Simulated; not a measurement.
All-electron atom: Rn2+ in [Hg] 6p4 (the NIST ground configuration).

Method: Dirac Kohn-Sham, PBE, spin-unpolarised, spherical densities, point nucleus; open shells fill j = l - 1/2 first; computed with a radial shooting solver on a logarithmic mesh with Libxc functionals.

Energy parts (hartree):
total: -23620.2512
kinetic: 28040.6911
electron-nucleus: -60172.2955
Hartree: 8935.1472
exchange-correlation: -423.7941

Orbitals (lengths in bohr, moments of r in powers of bohr; r(90%) holds 90 % of the orbital's charge):
| orbital | occ. | eigenvalue (hartree) | r(90%) | <r^4> |
|---|---|---|---|---|
| 1s1/2 | 2 | -3618.889 | 0.0277 | 2.778e-07 |
| 2s1/2 | 2 | -658.8953 | 0.0984 | 0.00003899 |
| 2p1/2 | 2 | -633.7883 | 0.0857 | 0.00002274 |
| 2p3/2 | 4 | -532.6641 | 0.0982 | 0.00003892 |
| 3s1/2 | 2 | -162.0972 | 0.240 | 0.001397 |
| 3p1/2 | 2 | -150.7487 | 0.231 | 0.001201 |
| 3p3/2 | 4 | -127.8757 | 0.255 | 0.001780 |
| 3d3/2 | 4 | -109.5324 | 0.229 | 0.001149 |
| 3d5/2 | 6 | -104.7461 | 0.236 | 0.001290 |
| 4s1/2 | 2 | -39.17904 | 0.511 | 0.02962 |
| 4p1/2 | 2 | -34.18400 | 0.517 | 0.03080 |
| 4p3/2 | 4 | -28.43474 | 0.567 | 0.04452 |
| 4d3/2 | 4 | -20.37479 | 0.583 | 0.04927 |
| 4d5/2 | 6 | -19.30420 | 0.599 | 0.05479 |
| 4f5/2 | 6 | -8.78444 | 0.635 | 0.07011 |
| 4f7/2 | 8 | -8.52570 | 0.643 | 0.07406 |
| 5s1/2 | 2 | -8.08924 | 1.09 | 0.6229 |
| 5p1/2 | 2 | -6.28182 | 1.16 | 0.7958 |
| 5p3/2 | 4 | -5.08003 | 1.28 | 1.184 |
| 5d3/2 | 4 | -2.49458 | 1.56 | 2.561 |
| 5d5/2 | 6 | -2.33158 | 1.61 | 2.921 |
| 6s1/2 | 2 | -1.46965 | 2.59 | 19.66 |
| 6p1/2 | 2 | -1.02262 | 3.02 | 35.69 |
| 6p3/2 | 2 | -0.86295 | 3.37 | 55.42 |

The highest occupied level is 6p3/2 at -23.482 eV. For comparison, the ionisation energy in NIST's Atomic Spectra Database is 29 eV (semi-empirical). In exact Kohn-Sham theory the highest level is minus the ionisation energy, but local and semilocal functionals leave it too shallow, through self-interaction and a potential that decays too fast; potentials with the right tail come closer. Summed over all electrons, <r^2> = 55.35 bohr^2, which gives a Langevin (diamagnetic) susceptibility term of -43.8 x 10^-6 cm^3/mol. The density falls to 0.001 e/bohr^3 at r = 3.99 bohr.

Beside tabulated values, note that spin-unpolarised runs miss the spin-polarisation part of the exchange energy of open shells.

Cost: the run behind this needed 0.18 s of wall time on one thread (processor not recorded).
